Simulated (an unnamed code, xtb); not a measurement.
One start, two levels: H8O2Si3 (intended: SMILES O[SiH2][Si@H](O)[SiH3]), every atom displaced at random, sigma 0.30 A.

```xyz
13

O     -1.6583     1.0250    -1.1296
Si    -0.2272     1.1806    -1.0643
Si     1.4176    -0.6880    -0.3361
O      0.7960    -1.4194    -1.4299
Si     0.3713    -1.0901     1.5054
H     -2.7975     1.1425    -0.1037
H     -0.2328     2.5657    -0.2130
H      0.4935     2.1500    -2.3246
H      2.6577     0.4476     0.1883
H     -0.3055    -1.6437    -1.3928
H      0.4572     0.0039     2.6615
H     -1.6048    -1.3025     1.4726
H      0.6328    -2.3717     2.1660
```
Charge 0, spin multiplicity 1.

With GFN2-xTB (xtb) the first stationary point (very flat minimum (lowest mode 5i cm⁻¹; its symmetry is not resolved)) lies 199.4 kcal/mol below the start; the intended bonds are there; point group C1.

Task: What does B3LYP (VWN5)/def2-TZVP, restricted as run in the unnamed code give from the same start?

Result: The same connectivity: the first stationary point (minimum) lies 245.3 kcal/mol below the start; the intended bonds are there; point group C1.
Distances (Å): O1–Si2 1.665, O1–H6 0.961, Si2–Si3 2.368, Si2–H7 1.490, Si2–H8 1.482, Si3–O4 1.668, Si3–Si5 2.365, Si3–H9 1.486, O4–H10 0.961, Si5–H11 1.487, Si5–H12 1.488, Si5–H13 1.484; angles (°): Si2–O1–H6 118.4, O1–Si2–Si3 111.5, O1–Si2–H7 111.1, O1–Si2–H8 104.8, Si3–Si2–H7 109.4, Si3–Si2–H8 111.2, H7–Si2–H8 108.9, Si2–Si3–O4 111.8, Si2–Si3–Si5 110.8, Si2–Si3–H9 109.2, O4–Si3–Si5 111.5, O4–Si3–H9 105.1, Si5–Si3–H9 108.1, Si3–O4–H10 118.0 (the first ones only).  Bonds are judged by distance (1.2 times the sum of covalent radii, 1.32 for bridging hydrogen, 1.5 where pieces are held stiffly; atoms across a flat four-ring of two O, N, S or halogen bridges, and doubly bridged s-block atoms, are not joined).
